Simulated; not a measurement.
Compare A (`C=C([SiH3])S`) with its isomer B (`S[SiH]1CC1`).

Gas-phase electronic energies from the program, PBE0-D4/def2-TZVP geometries. CBS: MP2 limit from def2 TZ/QZ plus the TZ coupled-cluster correction, frozen cores. Functionals use def2-TZVPP. Each species was taken in one conformer, which may not be the lowest.

(1) Which is lower in electronic energy at CCSD(T)/CBS, and by how much? (An estimate is asked.)

(2) Give E(B) − E(A) in kcal/mol with CCSD/def2-TZVPP, PBE-D4, BLYP-D4, r2SCAN-D4, ωB97M-V, LDA (SPW92), B2PLYP. (Best estimate.)

(3) Does the order hold for the free energy at 298.15 K (harmonic terms from PBE0-D4)? (Estimate.)

Largest T1 diagnostic: 0.012.

Answers

(1) Computed: B, by 14.5 kcal/mol.

(2) The program gave: CCSD/def2-TZVPP -14.1, PBE-D4 -16.9, BLYP-D4 -9.8, r2SCAN-D4 -17.3, ωB97M-V -16.5, LDA (SPW92) -20.3, B2PLYP -13.5. None reverses the order clearly.

(3) The calculation gave: Yes: G(B) − G(A) = -10.9 kcal/mol, for one conformer each.

From r2SCAN to r2SCAN0 (25 % exact exchange), in def2-TZVPP and without D4, E(B) − E(A) moves by −1.3 kcal/mol. Leaving LDA and LC-ωPBE aside and taking each functional with its dispersion term where it has one, the values, not all of them listed here, spread over 9.0 kcal/mol, from PBE-QIDH to BLYP-D4. LDA lies −3.0 kcal/mol from PBE without D4.

Wall times of runs on species here (10 atoms): BLYP-D4/def2-TZVPP single point (2 runs), 2.7 to 3 s each; PBE0-D4/def2-TZVPP single point (2 runs), 4 to 4.2 s each; wB97M-V/def2-TZVPP single point (2 runs), 15 to 17 s each; PBE0-D4/def2-TZVP vibrational analysis (2 runs), 2.9 min each. They ran on 2 threads of Arm Neoverse V2 or Intel Xeon at 2.6 GHz. The hosts were shared, so the times are rough. The program was a development build.
